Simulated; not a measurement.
Cost and result for the atomization energy of `C=CC(=O)OCC` (15 atoms, 14 bonds).

Z-matrix (Å, degrees):
```
C
C 1 1.505
O 1 1.431 2 107.8
H 1 1.093 2 112.0 3 -119.6
H 1 1.093 2 112.1 3 119.7
H 2 1.092 1 109.7 3 179.8
H 2 1.092 1 111.0 3 60.1
H 2 1.092 1 111.0 3 -60.5
C 3 1.340 1 115.6 2 179.3
C 9 1.479 3 110.7 1 -180.0
O 9 1.204 3 123.7 1 0.0
C 10 1.325 9 120.6 3 -180.0
H 10 1.084 9 117.0 3 0.0
H 12 1.084 10 120.1 9 -0.0
H 12 1.083 10 121.6 9 180.0
```

Charge 0, multiplicity 1. Geometry: relaxed with PBE0-D4/def2-TZVP. It is one conformer, not always the lowest. Program: an electronic-structure code. All runs use 2 threads of an AMD EPYC 7R13 on a shared host and a share of an NVIDIA H100 80 GB. Times are those of one run each, without the atoms' runs, and a repeat can differ threefold. Electronic energies, without spin–orbit coupling; frozen cores. CCSD(T)/CBS adds CCSD(T) − MP2 in def2-TZVPP to the MP2 limit, and its time is that of the two runs behind it. T1 = 0.014; the RHF reference is unstable towards UHF. B3LYP takes the VWN-RPA correlation (the form of Gaussian; ORCA's B3LYP/G).

CCSD(T)/CBS is a level of theory with its own doubt, some kJ/mol a heavy atom from the limit and from the frozen cores, so smaller differences don't rank the functionals.

| level | functions | wall time | atomization (kcal/mol) | difference from CCSD(T)/CBS | per bond |
| --- | --- | --- | --- | --- | --- |
| PBE0-D4/def2-TZVPP | 329 | 1.8 s | 1544.5 | 14.1 | 1.0 |
| PBE-D4/def2-TZVPP (with forces) | 329 | 2 s | 1581.1 | 50.7 | 3.6 |
| B3LYP-D4/def2-TZVPP (with forces) | 329 | 2.2 s | 1533.4 | 3.0 | 0.2 |
| r2SCAN-D4/def2-TZVPP (with forces) | 329 | 2.9 s | 1540.4 | 10.0 | 0.7 |
| B2PLYP/def2-TZVPP | 329 | 3.3 s | 1519.8 | -10.6 | -0.8 |
| ωB97X-V/def2-TZVPP | 329 | 4.5 s | 1533.9 | 3.5 | 0.3 |
| MP2/def2-QZVPP | 639 | 6 s | 1548.5 | 18.1 | 1.3 |
| ωB97M-V/def2-TZVPP (with forces) | 329 | 6.5 s | 1537.0 | 6.6 | 0.5 |
| CCSD(T)/def2-TZVPP | 329 | 14 s | 1493.6 | -36.8 | -2.6 |
| CCSD(T)/CBS(def2) | – | 20 s | 1530.4 | 0.0 | 0.0 |

From PBE to PBE0 (25 % exact exchange), in def2-TZVPP and without D4, the atomization energy moves by −35.5 kcal/mol: exact exchange takes away binding that semilocal exchange gives to molecules. The D4 term adds +10.4 kcal/mol with B3LYP and +5.5 kcal/mol with PBE0; it sums over pairs of atoms, weighted by their polarisabilities, and B3LYP, whose exchange is more repulsive, gets the larger term. In def2-TZVPP, CCSD(T) changes the Hartree–Fock value by +384.9 kcal/mol (the triples alone add +26.2 kcal/mol) and MP2 changes it by +418.1 kcal/mol; breaking electron pairs costs correlation energy, which Hartree–Fock lacks.
